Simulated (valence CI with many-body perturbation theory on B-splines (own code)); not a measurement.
# Rn LXVI: fill in the table

Calculated by valence CI with perturbative core correlation (CI+MBPT): three valence electrons over a frozen Dirac-Fock core [Ar], a basis of 7 s, 7 p, 8 d, 6 f, 4 g, 1 h functions for each j, with the one-electron correlation potential Σ1 (screened to all orders), the two-electron term Σ2, the three-electron term Σ3, Breit, model QED; selected single and double excitations, second order for the rest, scaled by the run's own slope (own B-spline code, finite nucleus).

The last digits are not significant, and no measured levels were compared; by estimate large intervals hold to a few tenths of a per cent, small ones and those within an open d or f shell to about a per cent. Excitations out of the core, of the other parity, are not computed and may begin above about 284 eV (a cautious bound); beyond it only levels of the ground parity were kept, without lifetimes. Only levels of the ground parity were solved; by the run's estimate the other parity begins above the list, which can be wrong where configurations are misplaced.

| Level | E (eV) |
| --- | --- |
| (3d3/2^3) J=3/2 | 0.00 |
| (3d3/2^2 3d5/2) J=5/2 [a] | 140.01 |
| (3d3/2^2 3d5/2) J=3/2 | ? |
| (3d3/2^2 3d5/2) J=9/2 | 151.05 |
| (3d3/2^2 3d5/2) J=7/2 | 152.19 |
| (3d3/2^2 3d5/2) J=1/2 | 153.89 |
| (3d3/2^2 3d5/2) J=5/2 [b] | 183.87 |
| (3d3/2 3d5/2^2) J=7/2 [a] | 290.01 |
| (3d3/2 3d5/2^2) J=9/2 | ? |
| (3d3/2 3d5/2^2) J=3/2 [a] | ? |
| (3d3/2 3d5/2^2) J=1/2 | 306.16 |
| (3d3/2 3d5/2^2) J=11/2 | 306.53 |
| (3d3/2 3d5/2^2) J=5/2 [a] | 307.06 |
| (3d3/2 3d5/2^2) J=7/2 [b] | ? |
| (3d3/2 3d5/2^2) J=5/2 [b] | 319.28 |
| (3d3/2 3d5/2^2) J=3/2 [b] | ? |
| (3d5/2^3) J=9/2 | 446.24 |
| (3d5/2^3) J=3/2 | ? |
| (3d5/2^3) J=5/2 | 475.44 |

Levels are named by their leading jj configuration (3d3/2^4 stands for four electrons in 3d with j = 3/2), which in mixed levels can hold well under half, so a name can repeat and another be missing. Letters in brackets count levels of one name in rising energy.

(1) The levels stand in rising order. What does the calculation give for the missing energies?

Answers

(1) (3d3/2^2 3d5/2) J=3/2 147.31; (3d3/2 3d5/2^2) J=9/2 295.69; (3d3/2 3d5/2^2) J=3/2 [a] 302.59; (3d3/2 3d5/2^2) J=7/2 [b] 318.32; (3d3/2 3d5/2^2) J=3/2 [b] 344.80; (3d5/2^3) J=3/2 463.35.

The run behind this needed 13 s of wall time on one thread of Intel Xeon at 2.3 GHz. The host was shared with other jobs, which can slow a run.
